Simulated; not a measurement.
Stepwise reaction of `CN[SiH](O)O` with ammonia, as a gas-phase model of exchange steps in deposition or etching. ΔE in kJ/mol.

Isolated molecules relaxed with PBE0-D4/def2-TZVP; ΔE leaves out vibrations. CBS: MP2 limit from def2 TZ/QZ plus the TZ coupled-cluster correction, frozen cores. This one scheme is used for every species. DFT in def2-TZVPP. B3LYP here is the variant with VWN-RPA as its local correlation; programs differ in this. Each species was taken in one conformer, which may not be the lowest.

| step | reaction | PBE-D4 | B3LYP-D4 | ωB97M-V | CCSD(T)/CBS |
| --- | --- | --- | --- | --- | --- |
| 1 | `CN[SiH](O)O` + NH₃ → `CN[SiH](N)O` + H₂O | 44.0 | 48.1 | 47.7 | 46.0 |
| 2 | `CN[SiH](N)O` + NH₃ → `CN[SiH](N)N` + H₂O | 46.1 | 49.8 | 49.2 | 46.9 |

Task: By hand: ΔE of the 2 steps together at CCSD(T)/CBS.

Result: (46.0) + (46.9) = 92.9 kJ/mol, or 46.5 kJ/mol a step.

In ΔE the steps differ by no more than 0.9 kJ/mol. All are uphill at CCSD(T)/CBS. PBE-D4 differs from CCSD(T)/CBS by -2.0 to -0.8 kJ/mol a step. Isolated molecules leave out the surface, adducts and barriers. Largest T1 diagnostic: 0.011.

Wall-clock times of runs on species here (3 to 14 atoms): B97M-V/def2-TZVPP single point (2 runs), 0.55 to 1.2 s each on 2 threads; CCSD(T)/def2-TZVPP single point (5 runs), 0.3 s to 4.9 min each on 2 to 4 threads. They ran on AMD EPYC 7R13 or Arm Neoverse V1 (where recorded). Some hosts were shared with other jobs. The program was a development build.
